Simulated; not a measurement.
Starting geometry of a relaxation: HfI4, start shape: square pyramidal with the centre at the apex.

```xyz
5

Hf     0.0000     0.0000     1.0264
I      2.7514     0.0000    -0.2566
I      0.0000     2.7514    -0.2566
I     -2.7514     0.0000    -0.2566
I      0.0000    -2.7514    -0.2566
```
Charge 0, spin multiplicity 1.

The numbers are results of PBE-D3(BJ)/def2-TZVP with def2 ECPs, restricted, not measurements.

After 8 energy evaluations the energy has fallen by 44.4 kcal/mol and the intended bonds are there, in a shape that is square planar. The end point (D4h): first-order saddle, 49i cm⁻¹. The lowest imaginary mode moves mainly I2, I3, I4, I5.
Followed downhill from there, the structure relaxes by a further 46.2 kcal/mol and now the bonds are those of the previous point, in a shape that is tetrahedral (now against before: Hf–I 2.69 against 2.76 Å; sorted bond angles differing by up to 70°). The end point (Td): minimum.

Final distances Hf1–I2 2.690 Å, Hf1–I3 2.690 Å, Hf1–I4 2.690 Å, Hf1–I5 2.690 Å; angles at Hf1 109, 109, 109, 109, 110, 110°.

Spin–orbit coupling is left out, which matters for heavy atoms. Bonds are judged by distance (1.2 times the sum of covalent radii, 1.32 for bridging hydrogen, 1.5 where pieces are held stiffly; atoms across a flat four-ring of two O, N, S or halogen bridges, and doubly bridged s-block atoms, are not joined).
